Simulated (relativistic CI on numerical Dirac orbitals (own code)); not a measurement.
Computed by Dirac-Coulomb-Breit CI, separate exchange-only KLI orbitals for each configuration, model QED (radiative potential, 1s self-energy scaled to tabulated hydrogen-like ionisation energies), unscaled Slater integrals (own radial code, finite nucleus).

The strongest absorption lines from the ground level of an ion, among the configurations computed and to levels below about 6690 eV (vacuum wavelength in Å, gf): 2.5828 (0.13), 2.5966 (0.13), 2.5977 (0.11), 2.8406 (0.17), 2.8416 (0.29), 3.9862 (0.25), 11.992 (1.7), 62.284 (0.15).

(1) Which ion is it?
A. Mt LXXIX
B. Mt LXXXI
C. No LXXIV
D. Lv LXXXVIII

## Answers

(1) B. Mt LXXXI has 29 electrons and the ground level 3d¹⁰4s ²S1/2; the strongest line goes to 3d¹⁰4p ²P°3/2. The pattern of lines fixes the number of electrons, and along that sequence the line energies rise steadily with the charge (about as its square where n changes within one kind of shell, about linearly where n is kept but much faster in heavy ions where fine structure, which grows about as Z⁴, sets the gap, and irregularly where shells cross), which fixes Z. Configurations outside the model, such as inner-shell arrays, can give stronger lines. At this charge energies of transitions that change n are usually good to better than 1 %, and those within a shell (Δn = 0) to a few per cent.

LS names give the leading component of a level, which can be under half, so a name can repeat, a term be missing and a line seem to break the LS rules.

The calculation behind this took 1 s of wall time on one thread (processor not recorded).
